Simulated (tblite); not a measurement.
C₄H₁₂O₂SSi₂.
Numbering: `[CH3:1][S@@:2](=[O:3])[C:4]([SiH3:5])([SiH3:6])[CH2:7][CH:8]=[O:9]` (hydrogens: H10, H11, H12 on C1; H13, H14, H15 on Si5; H16, H17, H18 on Si6; H19, H20 on C7; H21 on C8)

Structure used (GFN2-xTB), in Å, numbered top down from 1:
```xyz
21
C4H12O2SSi2 angstrom
C      2.2964   -0.6638    0.7406
S      0.6744   -0.0956    1.3997
O      0.9256    1.2590    1.9191
C     -0.2304    0.1644   -0.1894
Si     0.7443    1.3418   -1.3208
Si    -0.6252   -1.5974   -0.8249
C     -1.4868    0.8793    0.2890
C     -2.3659   -0.0327    1.0689
O     -2.2667   -1.2316    1.0412
H      2.8391    0.1948    0.3647
H      2.1350   -1.4040   -0.0320
H      2.8366   -1.1020    1.5747
H      1.7881    0.5955   -2.0250
H     -0.2172    1.8852   -2.2863
H      1.3224    2.4360   -0.5486
H     -1.9367   -1.6254   -1.4623
H     -0.3410   -2.6335    0.1606
H      0.3500   -1.8084   -1.9191
H     -2.0823    1.2634   -0.5476
H     -1.2241    1.7400    0.9141
H     -3.1444    0.4520    1.6828
```

All values are computed: GFN2-xTB (tblite) harmonic vibrations without scaling, gas phase. The method is semi-empirical: single wavenumbers can be off by several per cent or more. Modes of hydrogen on silicon can be 10 to 20 % off. One conformer, not necessarily the lowest.

Harmonic wavenumbers (cm⁻¹): 68.2, 80.0, 129.8, 135.6, 142.8, 163.2, 168.7, 193.7, 223.4, 239.0, 262.7, 306.2, 331.0, 345.9, 369.0, 457.8, 519.2, 555.7, 560.6, 600.0, 652.5, 682.5, 735.2, 745.6, 767.7, 776.4, 789.8, 803.2, 862.7, 870.9, 873.6, 891.8, 959.2, 980.9, 989.3, 1097.0, 1106.4, 1152.2, 1279.1, 1292.5, 1341.1, 1416.1, 1432.0, 1455.0, 1756.6, 2130.1, 2240.7, 2269.4, 2304.4, 2317.9, 2321.4, 2810.2, 2910.4, 2938.2, 3045.1, 3064.8, 3086.0.

A = 1218, B = 908.4, C = 823.4 MHz; mass 180.010 u (most abundant isotopes); point group C1, symmetry number 1.

Q: Zero-point energy?

A: ½Σν̃ = 31500 cm⁻¹ = 90.06 kcal/mol.

Q: What is S at 350 K and 1 bar for an ideal gas of classical rigid rotors and harmonic oscillators?

A: Translation 42.29, rotation 30.72, vibration 47.85: S = 120.9 cal/(mol K).

Q: And Cp and H(350 K) − H(0)?

A: Cp = 57.73 cal/(mol K), of which vibrations give 49.79 (their classical limit is 57 R = 113.3); H(350 K) − H(0) = 11.89 kcal/mol without the zero-point energy, 9.10 from vibrations.

Q: Which modes carry the vibrational entropy at 350 K?

A: 68.2 cm⁻¹: 4.52; 80.0 cm⁻¹: 4.21; 129.8 cm⁻¹: 3.26; 135.6 cm⁻¹: 3.17; 142.8 cm⁻¹: 3.07; 163.2 cm⁻¹: 2.82 cal/(mol K); the other 51 give 26.79 together.

Q: Blend soft modes into free rotors: weight 1/[1 + (100 cm⁻¹/ν̃)⁴] for the oscillator and the rest for a rotor with moment μB/(μ + B), μ = h/(8π²ν), B = 10⁻⁴⁴ kg m². What vibrational entropy results?

A: 45.86 cal/(mol K) in place of 47.85, which changes −T·S at 350 K by +0.70 kcal/mol.

Hindered rotation and anharmonicity are outside this model. Other conformers, if any are populated, would add a mixing term that is left out. The structure is chiral; the term R ln 2 for an equal mix with its mirror image is left out.

The GFN2-xTB harmonic vibrations run behind this (21 atoms in its input) took 2.1 s (wall time) on one thread of Arm Neoverse N1, with a peak memory of 0.18 GiB. The host was shared with other jobs.
